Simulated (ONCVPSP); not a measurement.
# radium: one change to an ONCV potential, before and after

| Quantity | Value |
| --- | --- |
| Element | Ra |
| Generator | ONCVPSP 4.0.1 |
| Type | optimised norm-conserving Vanderbilt (ONCV) |
| Functional | LDA (Perdew-Zunger) |
| Relativity | scalar-relativistic |
| Frozen core | [Xe] 4f14 5d10 |
| Valence charge | 10 |
| Reference configuration | 6s2 6p6 7s2 |
| Partial waves | 6s+7s: rc 2.85 bohr, ncon 4, nbas 8, qcut 3.3 1/bohr, 2 projectors; 6p: rc 3.50 bohr, ncon 4, nbas 8, qcut 3.7 1/bohr, 2 projectors, debl 1.2 Ha; d scattering state at 0.24 Ha: rc 3.25 bohr, ncon 4, nbas 7, qcut 3.4 1/bohr, 2 projectors, debl 3.9 Ha |
| Local potential | polynomial inside 1.95 bohr (lpopt 1, dvloc0 0 Ha) |
| Core correction | none |

In the d channel the program set the typed energies aside and used 0.050, 3.950 Ha.

Change: all radii scaled by about 1.32 (s 3.76, p 4.62, d 4.28 bohr); local potential polynomial inside 2.56 bohr (lpopt 1, dvloc0 0 Ha). In the p channel the program set the typed energies aside and used -0.614, 0.050 Ha. In the d channel the program set the typed energies aside and used -0.053, 3.847 Ha.

Cutoffs: the cutoffs (Ha) at which the residual kinetic energy of the hardest occupied pseudo-wave falls to 1 and 0.1 mHa per electron; they do not see the model core or the augmentation charge, which bear on the density cutoff. Errors are all-electron minus pseudo energies relative to the spin-unpolarised reference configuration.

How do hardness, ghosts and transferability respond?

The potential gets softer (3.9 Ha and 7.1 Ha → 3.5 Ha and 4.4 Ha); the lowest positive-energy flag moves from s at 50.6 eV to none; of the 4 tests that both files solve, the error grows in 4 and shrinks in 0 by more than 15 % and 0.3 meV (median size 2.7 → 5.7 meV); neither file shows a bound ghost. A larger radius leaves more room for a smooth pseudo-wave, so fewer plane waves are needed. More of the atom is replaced by a form fitted at one configuration, so other configurations suffer.

```csv
quantity,base,changed
"cutoff, loose",3.9 Ha,3.5 Ha
"cutoff, tight",7.1 Ha,4.4 Ha
loose cutoff by channel,"s 3.9 Ha, p 3.8 Ha","s 2.7 Ha, p 3.5 Ha"
bound ghosts,none,none
GHOST(+) flags under 300 eV,s at 50.6 eV,none
"error for 6s2 6p6 7s1, meV [ΔE 5.65 eV]",-1.1,-4.4
"error for 6s2 6p6 7s0, meV [ΔE 16.00 eV]",-4.6,-12
"error for 6s2 6p6 7s1.5, meV [ΔE 2.26 eV]",-0.4,-1.2
"error for 6s2 6p6 6d1 7s1, meV [ΔE 2.01 eV]",-4.2,-7.0
```

Base: The cutoffs count occupied waves only; projector 2 of the d channel, the hardest unoccupied one, needs 10 Ha at the loose tolerance.

Run times: of two timed runs behind this, the shorter needed 6.1 s of wall time and the longer 6.8 s, on one thread (processor not recorded).
